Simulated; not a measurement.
All-electron atom: the mendelevium ion Md53+ in [Kr] 4d10 4f2.

Method: scalar-relativistic Kohn-Sham, exchange-only LDA, spin-polarised, spherical densities, point nucleus; open shells are filled with parallel spins first (spin-orbit coupling, left out, can overturn this in heavy ions); computed with a radial shooting solver on a logarithmic mesh with Libxc functionals.

Energy parts (eV):
part                   energy
total              -915925.86
kinetic            1144479.69
electron-nucleus  -2242057.47
Hartree             193245.03
exchange            -11593.12

Orbitals (lengths in bohr, moments of r in powers of bohr; r(max) is where P^2 peaks; r(90%) holds 90 % of the orbital's charge):
| orbital | occ. | eigenvalue (eV) | r(max) | r(90%) |
|---|---|---|---|---|
| 1s down | 1 | -149226.0 | 0.006747 | 0.0221 |
| 1s up | 1 | -149225.9 | 0.006747 | 0.0221 |
| 2s up | 1 | -31077.19 | 0.04145 | 0.0776 |
| 2s down | 1 | -31076.94 | 0.04145 | 0.0776 |
| 2p up | 3 | -25326.20 | 0.03661 | 0.0779 |
| 2p down | 3 | -25325.95 | 0.03661 | 0.0779 |
| 3s up | 1 | -9985.307 | 0.1180 | 0.187 |
| 3s down | 1 | -9981.052 | 0.1180 | 0.187 |
| 3p up | 3 | -8416.164 | 0.1233 | 0.200 |
| 3p down | 3 | -8411.516 | 0.1233 | 0.200 |
| 3d up | 5 | -7278.576 | 0.1012 | 0.188 |
| 3d down | 5 | -7274.861 | 0.1012 | 0.188 |
| 4s up | 1 | -4344.670 | 0.2548 | 0.371 |
| 4s down | 1 | -4338.804 | 0.2548 | 0.371 |
| 4p up | 3 | -3793.154 | 0.2740 | 0.401 |
| 4p down | 3 | -3787.832 | 0.2740 | 0.401 |
| 4d up | 5 | -3346.239 | 0.2713 | 0.410 |
| 4d down | 5 | -3340.931 | 0.2714 | 0.410 |
| 4f up | 2 | -2951.940 | 0.2228 | 0.384 |
| 4f down | 0 | -2945.514 | 0.2229 | 0.385 |

The highest occupied level is 4f up at -2951.9 eV. Spin moment in Bohr magnetons: 2.

The run behind this took 0.21 s of wall time on one thread (processor not recorded).
